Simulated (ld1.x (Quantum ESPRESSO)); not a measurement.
**BLYP TM semilocal dataset for Sc, scalar-relativistic all-electron reference.**

```json
{
  "Element": "Sc",
  "Generator": "ld1.x (Quantum ESPRESSO) 7.5",
  "Type": "norm-conserving Troullier–Martins (semilocal form)",
  "Functional": "BLYP",
  "Relativity": "scalar-relativistic",
  "Frozen core": "[Ne]",
  "Valence charge": "11",
  "Reference configuration": "3s2 3p6 3d1 4s1 4p0 (charge +1)",
  "Partial waves": "3s (bound): rc 1.30 bohr; 3p (bound): rc 1.60 bohr; 4f channel at 0.05 Ry: rc 1.40 bohr; 3d (bound): rc 1.35 bohr",
  "Local potential": "the d channel",
  "Core correction": "Bessel-smoothed model core inside 0.65 bohr"
}
```

Occupied shells without a wave of their own: 4s. They enter only through the test configuration that unscreens the potential, and ld1.x also counts them in the model core charge.

All-electron outer shells of the reference configuration (BLYP, scalar-relativistic, ld1.x):

```csv
shell,level (eV),outermost node (bohr),outermost maximum (bohr)
2p,-395.44,–,0.23
3s,-61.79,0.42,0.92
3p,-40.44,0.39,0.97
3d,-9.90,–,1.08
4s,-9.75,1.32,2.91
4p,-6.31,1.47,3.55
```

Task: Does the generator finish with these settings?

Result: Yes, a potential is produced.

Task: Estimate the cutoffs (Ry, on a coarse ladder) from which the occupation-weighted sum of valence levels, in a spherical-Bessel basis at the reference potential, stays within 10 and 1 mRy of its value at 400 Ry.

Result: 90 Ry and 110 Ry.

Task: Tests: 3s2 3p6 3d1 4s2 4p0; 3s2 3p6 3d1 4s0 4p0; 3s2 3p6 3d0 4s0 4p0; 3s2 3p6 3d2 4s0 4p0; 3s2 3p6 3d0 4s2 4p0; 3s2 3p6 3d2 4s1 4p0; 3s2 3p6 3d1.5 4s1.5 4p0. Which has the largest error in its energy relative to the reference configuration, and how large is it?

Result: 3s2 3p6 3d0 4s0 4p0, with -501 meV (all-electron minus pseudo) on +37.78 eV.

ld1.x takes every shell without a wave as core, so the model core holds the 4s electrons as well and exchange and correlation see them twice. This cancels in the reference configuration, but the file is broken for other ones, and its errors say nothing about a proper core correction.

Cost: the run behind this took 1.6 s of wall time on one thread (processor not recorded).
